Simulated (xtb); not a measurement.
xtb input:

```bash
xtb mol.xyz --gfn 2 --ohess tight --chrg -1 --uhf 1
```
mol.xyz:
```
3

Ge    -0.01167584    -0.00507981     0.79196736
H      0.01013876    -1.12115586    -0.41222670
H      0.05770829     1.14422903    -0.35356050
```

### Question
Which total energy does the run end on?

### Answer
-3.05353 Eh (GFN2-xTB).
